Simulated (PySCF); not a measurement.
C₅H₈S, SMILES C#C[C@H](C)SC. Atoms are numbered in the order given.

```xyz
14

C     -1.3630     2.1898     0.0367
C     -1.0663     1.0391    -0.2212
C     -0.7006    -0.3475    -0.4749
C     -1.3095    -1.3128     0.5457
S      1.1339    -0.5332    -0.6368
C      1.6822     0.0888     0.9725
H     -1.6309     3.2090     0.2440
H     -1.0453    -0.6238    -1.4880
H     -2.4080    -1.2306     0.5402
H     -1.0234    -2.3461     0.3021
H     -0.9617    -1.0796     1.5630
H      1.3044     1.1086     1.1457
H      2.7803     0.1205     0.9280
H      1.3846    -0.5713     1.8016
```
Charge 0, spin multiplicity 1.

Geometry optimised at r2SCAN-D4/def2-SVP. The structure was generated by enumeration; whether it is a known compound was not checked. One conformer was computed; it need not be the lowest.

Computed with PySCF with ωB97X/def2-TZVP.

ESP charges are fitted to the potential on shells at 1.4 to 2.0 van der Waals radii. Atomic charges (e):

```tsv
atom	Löwdin	meta-Löwdin	IAO	ESP fit	Mulliken
C1	-0.10	-0.22	-0.25	___	-0.02
C2	-0.13	-0.03	-0.03	-0.09	-0.28
C3	-0.45	-0.12	-0.19	___	-0.02
C4	-0.29	-0.32	-0.40	-0.55	-0.37
S5	0.49	0.05	0.09	___	-0.08
C6	-0.52	-0.39	-0.50	-0.41	-0.38
H7	0.13	0.17	0.20	___	0.21
H8	0.16	0.14	0.17	0.13	0.14
H9	0.13	0.12	0.15	0.16	0.13
H10	0.13	0.12	0.15	0.14	0.14
H11	0.12	0.11	0.14	0.19	0.12
H12	0.11	0.13	0.16	___	0.15
H13	0.12	0.14	0.16	___	0.15
H14	0.10	0.12	0.14	___	0.13
```

### Question
Some entries are withheld; supply them. (An estimate is asked for; the answer gives what the named calculation found.)

### Answer

- C1, ESP fit: -0.41
- C3, ESP fit: 0.25
- S5, ESP fit: -0.23
- H7, ESP fit: 0.30
- H12, ESP fit: 0.16
- H13, ESP fit: 0.21
- H14, ESP fit: 0.14

Computed Mayer and Wiberg (Löwdin basis) orders of the bonds:
```csv
bond,Mayer,Wiberg
C1–C2,2.82,2.95
C2–C3,1.10,1.27
C3–C4,0.97,1.24
C3–S5,1.00,1.29
S5–C6,1.08,1.46
C1–H7,0.91,0.92
C3–H8,0.96,0.80
C4–H9,0.97,0.90
C4–H10,0.98,0.90
C4–H11,0.97,0.90
C6–H12,0.96,0.93
C6–H13,0.96,0.93
C6–H14,0.96,0.94
```
